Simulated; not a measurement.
The numbers below are computed, except where a source is named.
Species: O2+. Configuration: [He] 2s2 2p2. Code: a radial shooting solver on a logarithmic mesh with Libxc functionals. Model: scalar-relativistic Kohn-Sham, exchange-only r2SCAN, spin-polarised, spherical densities, finite nucleus; open shells are filled with parallel spins first; meta-GGA in the generalised Kohn-Sham scheme; Fermi nuclear charge, rms radius 2.6991 fm.

Unscreened Slater integrals over Kohn-Sham orbitals (eV). They are taken over the spin-up orbitals.

integral    value
F0(2p,2p)  25.241
F2(2p,2p)  11.713
F0(2p,2s)  24.623
G1(2p,2s)  14.998
F0(2p,1s)  35.373
G1(2p,1s)  4.3203
F0(2s,2s)  24.259
F0(2s,1s)  34.187
G0(2s,1s)  2.7541
F0(1s,1s)  128.65

Derived for the open shells (J is the average intra-shell exchange parameter used in DFT+U). 2p: J = F2/5 = 2.343 eV; in LS coupling 1D lies 6 F2/25 = 2.811 eV above 3P.

Run time: the calculation behind this took 0.09 s on one thread (processor not recorded).
